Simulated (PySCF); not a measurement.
# Bi(III) with different ligands

Computed with PySCF 2.14.0, TPSS, def2-SVP on the ligands, density fitting, scalar-relativistic core potentials, no spin-orbit coupling, vacuum. The metal has def2-SVP with ECP60. Each complex is relaxed within the symmetry of a template of the same shape. Distances are means of the shortest metal–ligand contacts, charges and spins Mulliken's; removal energies are rigid, with the ligand's formal charge and no counterpoise, so too large; for an anion taken off a cation in vacuum most of it is the attraction of opposite charges, and multiply charged cations can part far more cheaply with an electron moved from ligand to metal.

```json
{"complex": "[Bi(CN)2]+", "point group": "C2v", "M–first ligand (Å)": "2.195", "charge on M (e)": "1.32", "HOMO–LUMO gap (eV)": "1.91", "removal of one first-named ligand (eV)": "15.17", "unstable modes (below −25 cm⁻¹)": "not given"}
{"complex": "[BiI2]+", "point group": "C2v", "M–first ligand (Å)": "2.747", "charge on M (e)": "0.75", "HOMO–LUMO gap (eV)": "1.54", "removal of one first-named ligand (eV)": "13.56", "unstable modes (below −25 cm⁻¹)": "not given"}
```

**Question.** What does the calculation give for [Bi(NCO)2]+?

**Answer.** point group: C2v, M–first ligand (Å): 2.078, charge on M (e): 1.31, HOMO–LUMO gap (eV): 2.14, removal of one first-named ligand (eV): 14.65, unstable modes (below −25 cm⁻¹): not given.
```xyz
7

Bi    0.1960   -1.4448    0.0000
N     0.0052   -0.0385    1.5177
C    -0.0534    0.3935    2.6677
O    -0.1155    0.8516    3.7381
N     0.0052   -0.0385   -1.5177
C    -0.0534    0.3935   -2.6677
O    -0.1155    0.8516   -3.7381
```

Moved off a saddle point of the template and relaxed again: [Bi(CN)2]+, [Bi(NCO)2]+, [BiI2]+. One start shape was tried for each, so a minimum needn't be the lowest isomer.

Run times: 9 timed runs behind this (inputs of 3 to 7 atoms) needed 0.7 to 83 s of wall time each (median 8.9 s), on 2 threads of AMD EPYC 9R45 (Zen 5) or Arm Neoverse V1. The hosts were shared with other jobs.
